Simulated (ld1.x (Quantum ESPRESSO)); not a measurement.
**PBE ultrasoft dataset for Tm, scalar-relativistic all-electron reference.**

ld1.x (Quantum ESPRESSO) 7.5 input, shortened:

```
&input
   title='Tm', zed=69., rel=1, dft='PBE', iswitch=3,
   config='[Xe] 4f13 5d0 6s1.75 6p0.25'
 /
 &inputp
   pseudotype=3, tm=.true., lloc=-1, rcloc=1.20,
   nlcc=.true., new_core_ps=.true., rcore=0.55,
   which_augfun='PSQ', rmatch_augfun=0.55
 /
8
5S  1  0   2.00   0.00  1.60  1.80  0.0
6S  2  0   1.75   0.00  1.60  1.80  0.0
5P  2  1   6.00   0.00  2.50  2.95  0.0
6P  3  1   0.25   0.00  2.50  2.95  0.0
5D  3  2   0.00   0.00  2.65  3.15  0.0
5D  3  2   0.00   0.40  2.65  3.15  0.0
4F  4  3  13.00   0.00  0.65  0.70  0.0
4F  4  3   0.00   0.20  0.65  0.70  0.0
 &test
   configts(1)='4f13 5s2 5p6 5d0 6s1.75 6p0.25'
 /
```

All-electron outer shells of the reference configuration (PBE, scalar-relativistic, ld1.x):

| shell | level (eV) | outermost node (bohr) | outermost maximum (bohr) |
| --- | --- | --- | --- |
| 4p | -326.71 | 0.26 | 0.49 |
| 4d | -172.01 | 0.24 | 0.50 |
| 5s | -53.79 | 0.59 | 1.10 |
| 5p | -27.32 | 0.63 | 1.26 |
| 6s | -4.11 | 1.49 | 3.29 |
| 4f | -3.50 | – | 0.50 |
| 6p | -1.31 | 1.84 | 4.67 |
| 5d | -1.07 | 0.72 | 2.10 |

(1) Does this generation succeed?

Answers

(1) No. ld1.x (Quantum ESPRESSO) 7.5 stopped with "chargeps: negative rho": the spherical valence density built from the smooth waves and the augmentation charge turned negative at some radius.

Cost: the calculation behind this lasted 0.18 s of wall time on one thread (processor not recorded).
